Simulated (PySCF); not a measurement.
**Unknown compound**

The spectra below were simulated for a compound C7H10N2.

¹H NMR (400 MHz, computed): δ 9.34 (s, 1H), 7.17 (s, 1H), 3.11 (q, 2H), 2.41 (s, 3H), 1.32 (t, 3H).

¹³C{¹H} NMR (computed): δ 169.5 (C), 155.0 (CH), 141.2 (C), 129.5 (CH), 35.4 (CH2), 21.1 (CH3), 20.1 (CH3).

Computed data (PySCF 2.14): shielding tensors at PBE0/pcSseg-1 (GIAO), coordinates at the GFN2-xTB level. Isolated molecule, rapidly exchanging positions averaged, one conformer, non-relativistic.

References, each an isolated molecule treated in the same way: ¹H (σref 31.72), ¹³C (σref 186.93) against TMS.

Problem. Which candidate is it?
A. CN(C)c1cccnc1
B. CCc1cc(C)cnn1
C. CN(C)c1ccncc1
D. Cc1[nH]ncc1C1CC1

Solution. B. 

- Rings plus π bonds: 4 (1 ring in the answer).
- 7 carbon signals for 7 carbons: no two carbons are equivalent.
- Carbon types of the structure: 2 × C, 2 × CH, 1 × CH2, 2 × CH3, which accounts for all hydrogens.
- δC 169.5: substituted aromatic carbon next to a ring nitrogen.
- δC 155.0: aromatic CH next to a ring nitrogen; the adjacent pyridine-type nitrogen withdraws density from it.
- δC 141.2: substituted aromatic carbon.
- δC 129.5: aromatic CH; the aromatic region.
- δH 9.34: hydrogen on an aromatic CH next to a ring nitrogen; ring current plus the neighbouring ring nitrogen.

The others: CN(C)c1ccncc1 would give 4 carbon signals, not 7; CN(C)c1cccnc1 would give 6 carbon signals, not 7; Cc1[nH]ncc1C1CC1 would give 6 carbon signals, not 7.

Shifts are as computed. Against solution values, carbons near 30 ppm lie about +3 ppm off and those near 130 ppm about +5 ppm. Of 1211 compounds with measured shifts, 218 miss one by over three times the rms of a fit or turn the order of signals round; such compounds aren't used in these exercises. No couplings were computed; multiplicities are counted from neighbouring protons, with m where these are inequivalent, close in shift, in a saturated or five-membered ring or joined by F or P, and br s for small geminal =CH2 splittings.

Timing: 4 timed runs behind this (PBE0/pcSseg-1 NMR shielding; inputs of 19 atoms) needed 30 to 47 s of wall time each, on one thread of AMD EPYC 9R14 (where recorded). Some hosts were shared with other jobs, which can slow a run.
